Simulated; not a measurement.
Sg3+, 103 electrons, occupied as [Rn] 5f14 6d3.

Method: Dirac Kohn-Sham, BLYP, spin-unpolarised, spherical densities, finite nucleus; open shells are shared between the two j in proportion to 2j + 1; Fermi nuclear charge, rms radius 5.97 fm (estimated from 0.836 A^(1/3) + 0.57 fm); computed with a radial shooting solver on a logarithmic mesh with Libxc functionals.

Energy parts (Ry):
total: -81490.6025
kinetic: 109918.0261
electron-nucleus: -219550.2093
Hartree: 29400.8515
exchange-correlation: -1259.2708

Orbitals (lengths in bohr, moments of r in powers of bohr):
[
 {"orbital": "1s1/2", "occ.": "2", "eigenvalue (Ry)": "-12138.75", "<r^2>": "0.0001705"},
 {"orbital": "2s1/2", "occ.": "2", "eigenvalue (Ry)": "-2403.560", "<r^2>": "0.002446"},
 {"orbital": "2p1/2", "occ.": "2", "eigenvalue (Ry)": "-2335.244", "<r^2>": "0.001613"},
 {"orbital": "2p3/2", "occ.": "4", "eigenvalue (Ry)": "-1749.280", "<r^2>": "0.002763"},
 {"orbital": "3s1/2", "occ.": "2", "eigenvalue (Ry)": "-634.7717", "<r^2>": "0.01601"},
 {"orbital": "3p1/2", "occ.": "2", "eigenvalue (Ry)": "-602.0620", "<r^2>": "0.01410"},
 {"orbital": "3p3/2", "occ.": "4", "eigenvalue (Ry)": "-462.1923", "<r^2>": "0.02008"},
 {"orbital": "3d3/2", "occ.": "4", "eigenvalue (Ry)": "-410.8728", "<r^2>": "0.01479"},
 {"orbital": "3d5/2", "occ.": "6", "eigenvalue (Ry)": "-385.3734", "<r^2>": "0.01633"},
 {"orbital": "4s1/2", "occ.": "2", "eigenvalue (Ry)": "-176.4879", "<r^2>": "0.07238"},
 {"orbital": "4p1/2", "occ.": "2", "eigenvalue (Ry)": "-160.8335", "<r^2>": "0.07072"},
 {"orbital": "4p3/2", "occ.": "4", "eigenvalue (Ry)": "-121.8891", "<r^2>": "0.09545"},
 {"orbital": "4d3/2", "occ.": "4", "eigenvalue (Ry)": "-97.36441", "<r^2>": "0.09164"},
 {"orbital": "4d5/2", "occ.": "6", "eigenvalue (Ry)": "-90.72675", "<r^2>": "0.09890"},
 {"orbital": "4f5/2", "occ.": "6", "eigenvalue (Ry)": "-58.43477", "<r^2>": "0.08677"},
 {"orbital": "4f7/2", "occ.": "8", "eigenvalue (Ry)": "-56.53011", "<r^2>": "0.09003"},
 {"orbital": "5s1/2", "occ.": "2", "eigenvalue (Ry)": "-44.29491", "<r^2>": "0.2872"},
 {"orbital": "5p1/2", "occ.": "2", "eigenvalue (Ry)": "-37.54885", "<r^2>": "0.3016"},
 {"orbital": "5p3/2", "occ.": "4", "eigenvalue (Ry)": "-26.92144", "<r^2>": "0.4066"},
 {"orbital": "5d3/2", "occ.": "4", "eigenvalue (Ry)": "-17.07422", "<r^2>": "0.4749"},
 {"orbital": "5d5/2", "occ.": "6", "eigenvalue (Ry)": "-15.53019", "<r^2>": "0.5155"},
 {"orbital": "6s1/2", "occ.": "2", "eigenvalue (Ry)": "-8.63569", "<r^2>": "1.308"},
 {"orbital": "6p1/2", "occ.": "2", "eigenvalue (Ry)": "-6.44503", "<r^2>": "1.558"},
 {"orbital": "6p3/2", "occ.": "4", "eigenvalue (Ry)": "-4.58026", "<r^2>": "2.285"},
 {"orbital": "5f5/2", "occ.": "6", "eigenvalue (Ry)": "-4.33102", "<r^2>": "0.8576"},
 {"orbital": "5f7/2", "occ.": "8", "eigenvalue (Ry)": "-4.05824", "<r^2>": "0.9075"},
 {"orbital": "6d3/2", "occ.": "1.2", "eigenvalue (Ry)": "-2.21727", "<r^2>": "4.262"},
 {"orbital": "7s1/2", "occ.": "0", "eigenvalue (Ry)": "-2.19745", "<r^2>": "7.347"},
 {"orbital": "6d5/2", "occ.": "1.8", "eigenvalue (Ry)": "-2.08008", "<r^2>": "4.739"},
 {"orbital": "7p1/2", "occ.": "0", "eigenvalue (Ry)": "-1.70379", "<r^2>": "9.728"},
 {"orbital": "7p3/2", "occ.": "0", "eigenvalue (Ry)": "-1.43052", "<r^2>": "13.15"}
]

The highest occupied level is 6d5/2 at -28.301 eV. The configuration is held as typed, so some empty levels lie below it. The electron density at the nucleus is 2.053e+07 e/bohr^3. The density falls to 0.001 e/bohr^3 at r = 3.67 bohr. For comparison, the ionisation energy in NIST's Atomic Spectra Database is 35.5 eV (semi-empirical). In exact Kohn-Sham theory the highest level is minus the ionisation energy, but local and semilocal functionals leave it too shallow, through self-interaction and a potential that decays too fast; potentials with the right tail come closer.

Beside tabulated values, note that spin-unpolarised runs miss the spin-polarisation part of the exchange energy of open shells.

Cost: the calculation behind this took 0.29 s (wall time) on one thread (processor not recorded).
